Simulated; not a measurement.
Hf3+, configuration [Xe] 4f14 5d1. Calculated with a radial shooting solver on a logarithmic mesh with Libxc functionals: scalar-relativistic Kohn-Sham, PBE, spin-polarised, spherical densities, point nucleus; open shells are filled with parallel spins first (spin-orbit coupling, left out, can overturn this in heavy ions).

Local quantities along the radius. ELF = 1/(1 + alpha^2) is the electron localisation function; alpha = (tau - tau_W)/tau_unif compares the Pauli kinetic energy density with that of the uniform gas (summed over spins); -r V(r) is the screened charge that the Kohn-Sham potential of spin up presents (atomic units); s = |grad rho|/(2 (3 pi^2)^(1/3) rho^(4/3)) is the reduced gradient; 4 pi r^2 rho is in e/bohr. tau is taken from the large components.

| r (bohr) | ELF | alpha | -r V(r) | s | 4 pi r^2 rho |
|---|---|---|---|---|---|
| 0.001251 | 0.999 | 0.02435 | 71.50 | 0.7885 | 9.646 |
| 0.001444 | 0.999 | 0.02525 | 71.41 | 0.7401 | 11.98 |
| 0.001668 | 0.999 | 0.02642 | 71.31 | 0.6993 | 14.81 |
| 0.001926 | 0.999 | 0.02790 | 71.19 | 0.6651 | 18.23 |
| 0.002225 | 0.999 | 0.02978 | 71.06 | 0.6371 | 22.30 |
| 0.002569 | 0.999 | 0.03218 | 70.91 | 0.6148 | 27.09 |
| 0.002967 | 0.999 | 0.03524 | 70.73 | 0.5977 | 32.66 |
| 0.003454 | 0.998 | 0.03944 | 70.51 | 0.5851 | 39.41 |
| 0.003989 | 0.998 | 0.04465 | 70.28 | 0.5782 | 46.58 |
| 0.004607 | 0.997 | 0.05153 | 70.01 | 0.5760 | 54.41 |
| 0.005321 | 0.996 | 0.06076 | 69.70 | 0.5785 | 62.69 |
| 0.006145 | 0.995 | 0.07340 | 69.34 | 0.5859 | 71.11 |
| 0.007097 | 0.992 | 0.09108 | 68.94 | 0.5983 | 79.25 |
| 0.008196 | 0.987 | 0.1164 | 68.49 | 0.6156 | 86.57 |
| 0.009541 | 0.976 | 0.1562 | 67.94 | 0.6391 | 92.76 |
| 0.01102 | 0.956 | 0.2133 | 67.36 | 0.6652 | 96.59 |
| 0.01273 | 0.917 | 0.3008 | 66.70 | 0.6927 | 98.04 |
| 0.0147 | 0.841 | 0.4347 | 65.96 | 0.7164 | 97.08 |
| 0.01697 | 0.713 | 0.6337 | 65.13 | 0.7267 | 94.20 |
| 0.0196 | 0.550 | 0.9038 | 64.20 | 0.7084 | 90.45 |
| 0.02264 | 0.409 | 1.201 | 63.16 | 0.6460 | 87.46 |
| 0.02635 | 0.335 | 1.409 | 61.95 | 0.5311 | 87.14 |
| 0.03044 | 0.346 | 1.376 | 60.68 | 0.4070 | 91.09 |
| 0.03515 | 0.431 | 1.149 | 59.30 | 0.3150 | 99.55 |
| 0.04059 | 0.561 | 0.8843 | 57.80 | 0.2804 | 111.2 |
| 0.04688 | 0.677 | 0.6906 | 56.14 | 0.2970 | 122.8 |
| 0.05414 | 0.737 | 0.5970 | 54.34 | 0.3465 | 130.4 |
| 0.06253 | 0.731 | 0.6063 | 52.38 | 0.4106 | 130.8 |
| 0.07279 | 0.641 | 0.7476 | 50.14 | 0.4708 | 122.8 |
| 0.08407 | 0.488 | 1.024 | 47.87 | 0.4842 | 111.2 |
| 0.09709 | 0.363 | 1.325 | 45.46 | 0.4158 | 102.2 |
| 0.1121 | 0.357 | 1.343 | 42.94 | 0.2915 | 101.3 |
| 0.1295 | 0.476 | 1.048 | 40.35 | 0.2152 | 108.5 |
| 0.1495 | 0.635 | 0.7579 | 37.66 | 0.2342 | 117.5 |
| 0.1727 | 0.722 | 0.6204 | 34.88 | 0.3193 | 118.4 |
| 0.2011 | 0.695 | 0.6617 | 31.89 | 0.4408 | 105.1 |
| 0.2322 | 0.523 | 0.9548 | 29.03 | 0.5345 | 83.64 |
| 0.2682 | 0.304 | 1.514 | 26.13 | 0.4919 | 65.26 |
| 0.3097 | 0.272 | 1.637 | 23.29 | 0.2799 | 58.95 |
| 0.3577 | 0.449 | 1.109 | 20.58 | 0.1572 | 63.72 |
| 0.4131 | 0.646 | 0.7400 | 17.91 | 0.2007 | 70.11 |
| 0.477 | 0.713 | 0.6344 | 15.37 | 0.3080 | 68.95 |
| 0.5554 | 0.670 | 0.7017 | 12.95 | 0.4339 | 57.77 |
| 0.6414 | 0.546 | 0.9123 | 10.96 | 0.5378 | 43.08 |
| 0.7407 | 0.403 | 1.218 | 9.276 | 0.5850 | 30.41 |
| 0.8554 | 0.344 | 1.382 | 7.888 | 0.5542 | 22.18 |
| 0.9879 | 0.400 | 1.226 | 6.782 | 0.5142 | 17.37 |
| 1.141 | 0.515 | 0.9711 | 5.906 | 0.5477 | 13.90 |
| 1.318 | 0.590 | 0.8336 | 5.212 | 0.6666 | 10.52 |
| 1.534 | 0.574 | 0.8612 | 4.650 | 0.8766 | 6.990 |
| 1.772 | 0.463 | 1.078 | 4.248 | 1.166 | 4.166 |
| 2.046 | 0.286 | 1.580 | 3.946 | 1.571 | 2.187 |
| 2.363 | 0.132 | 2.562 | 3.731 | 2.123 | 1.026 |
| 2.729 | 0.052 | 4.257 | 3.592 | 2.871 | 0.4407 |
| 3.151 | 0.021 | 6.883 | 3.506 | 3.922 | 0.1766 |
| 3.64 | 0.008 | 11.13 | 3.446 | 5.602 | 0.06552 |
| 4.237 | 0.002 | 20.35 | 3.369 | 8.934 | 0.02003 |
| 4.893 | 0.001 | 42.59 | 3.271 | 15.38 | 0.005293 |
| 5.651 | 0.000 | 109.6 | 3.173 | 29.35 | 0.001066 |
| 6.526 | 0.000 | 356.6 | 3.096 | 62.54 | 0.0001544 |

On this mesh the ELF has minima near r = 0.026, 0.11, 0.31, 0.86 bohr, which separate the shells, and maxima near 0.054 (0.74), 0.17 (0.72), 0.48 (0.71), 1.3 (0.59).

The calculation behind this took 0.45 s of wall time on one thread (processor not recorded).
